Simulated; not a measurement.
Reaction (ligand exchange at the Si–S bond): `C[SiH2]SB(O)O` + `[NH2][GeH3]` → `C[SiH2][NH][GeH3]` + `OB(O)S`

Isolated molecules relaxed with PBE0-D4/def2-TZVP; ΔE leaves out vibrations. CCSD(T)/CBS adds triple-zeta CCSD(T) − MP2 to the extrapolated MP2 energy (def2 sets, frozen cores). DFT in def2-TZVPP. B3LYP here is the variant with VWN-RPA as its local correlation; programs differ in this. For Ge outer-core shells are correlated without core-valence functions, which leaves a few kJ/mol of doubt a bond. Scalar relativity is left out up to krypton. One conformer a species, not always the lowest.

```
         level  ΔE (kJ/mol)
      B3LYP-D4         10.4
       ωB97X-V         11.9
        B2PLYP          8.2
           PBE         18.4
         B3LYP          7.3
MP2/def2-TZVPP         11.5
  HF/CBS(def2)         -2.2
 MP2/CBS(def2)         14.2
```

Problem. What does CCSD(T)/CBS give? (Estimate.)

Solution. Computed: +10.7 kJ/mol. The listed levels differ from it by -0.3, 1.2, -2.5, 7.7, -3.4, 0.8, -12.9, 3.5 kJ/mol.

Largest T1 diagnostic among the species: 0.012.

In def2-TZVPP, CCSD(T) changes the Hartree–Fock value by +8.9 kJ/mol (the triples alone add +2.6 kJ/mol) and MP2 changes it by +12.4 kJ/mol. The D4 term adds +3.0 kJ/mol with B3LYP and +1.7 kJ/mol with PBE0; it sums over pairs of atoms, weighted by their polarisabilities, and B3LYP, whose exchange is more repulsive, gets the larger term.

CCSD(T)/CBS has its own doubt, a few kJ/mol and more with outer-core shells, so smaller differences from it don't rank the levels.

Wall times of runs on species here (7 to 13 atoms): PBE0-D4/def2-TZVPP single point (4 runs), 1.4 to 3.9 s each on 2 to 4 threads, plus one NVIDIA H100 GPU for one of the runs; PBE0-D4/def2-TZVP vibrational analysis (3 runs), 38 s to 2.9 min each on 2 to 4 threads. They ran on AMD EPYC 7R13 or Arm Neoverse V2 (where recorded). Some hosts and some GPUs were shared, so the times are rough. The program was a development build.
